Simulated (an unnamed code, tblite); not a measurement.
Removing and adding an electron: NiCp(allyl) (C₈H₁₀Ni). Charge 0, multiplicity 1. Geometry: PBE0-D4/def2-SVP. The unnamed code, gas phase; energy differences of separate SCF runs; the oxidised species was run as a doublet alone; the reduced species was run as a doublet alone.

Cartesian coordinates in Å:
```
Ni -0.049 0.186 0.015
C 0.193 -1.309 -1.397
C -0.541 -1.892 -0.305
C 0.252 -1.791 0.847
C 1.476 -1.135 0.478
C 1.475 -0.920 -0.928
H -0.158 -1.241 -2.426
H -1.545 -2.308 -0.369
H -0.019 -2.110 1.853
H 2.298 -0.908 1.157
H 2.276 -0.477 -1.517
C 0.183 1.778 1.162
C -1.127 1.656 0.641
C -1.233 1.562 -0.767
H 0.920 2.409 0.650
H 0.345 1.659 2.238
H -1.970 1.390 1.289
H -0.589 2.178 -1.407
H -2.188 1.272 -1.215
```

The xTB rows come from tblite.

```csv
level,−HOMO (eV),vertical IE (eV),−LUMO (eV),vertical EA (eV),HOMO–LUMO gap (eV),IE − EA (eV),remarks
GFN1-xTB,10.11,12.97,8.23,5.36,1.88,7.61,–
GFN2-xTB,9.49,12.24,7.68,4.90,1.82,7.35,–
PBE-D4/def2-TZVP,4.21,6.96,2.13,–,2.08,–,–
PBE-D4/def2-TZVPD,4.24,–,2.16,-0.19,2.08,–,HOMO above zero (-1 doublet)
r2SCAN-D4/def2-TZVP,4.33,6.86,1.97,–,2.36,–,–
r2SCAN-D4/def2-TZVPD,4.35,–,1.99,-0.25,2.36,–,HOMO above zero (-1 doublet)
PBE0-D4/def2-TZVP,5.53,6.92,0.92,–,4.62,–,–
PBE0-D4/def2-TZVPD,5.55,–,0.96,-0.12,4.59,–,HOMO above zero (-1 doublet)
```

   A HOMO above zero means that the electron is unbound at that level or that self-interaction error raises the level; the energy of removing that electron tells which. Raw xTB energy differences between charge states are shifted by several eV; the methods need an empirical correction for them. A negative affinity means that the extra electron isn't bound; its size then hangs on the basis.

Cost (inputs of 19 atoms), wall time on Arm Neoverse N1: PBE0-D4/def2-TZVPD single point in the unnamed code (2 runs), 36 to 97 s each on 4 threads. The times give a sense of scale. The hosts were shared, so the times are rough. The unnamed code was a development build.
